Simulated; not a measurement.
trans-Pt(CN)2(AsH3)2 (C₂H₆As₂N₂Pt). The state is a singlet with charge 0. Geometry r2SCAN-D4/def2-SVP, basis def2-TZVP.

```json
{"run": "A", "HOMO (eV)": "-7.88", "LUMO (eV)": "-1.74"}
{"run": "B", "HOMO (eV)": "-6.65", "LUMO (eV)": "-2.55"}
{"run": "C", "HOMO (eV)": "-7.70", "LUMO (eV)": "-1.83"}
{"run": "D", "HOMO (eV)": "-6.41", "LUMO (eV)": "-2.73"}
```

In the def2 sets Pt takes a core potential; there is no spin–orbit coupling.

The runs used PBE, PBE0, r2SCAN, r2SCAN0. Estimate which is which.

A r2SCAN0 (25 % exact exchange); B r2SCAN (0 % exact exchange); C PBE0 (25 % exact exchange); D PBE (0 % exact exchange). Exact exchange lowers occupied and raises empty levels; among semilocal functionals meta-GGAs tend to open the gap a little, and such runs are hard to tell apart. The gap grows from 3.68 eV (PBE) to 6.14 eV (r2SCAN0).

Cost: 4 timed runs behind this (inputs of 13 atoms) took 5.5 to 16 s of wall time each, on 4 threads of Arm Neoverse V1. Among them: r2SCAN-D4/def2-TZVP single point, 11 s. The hosts were shared, so the times are rough. The program was a development build.
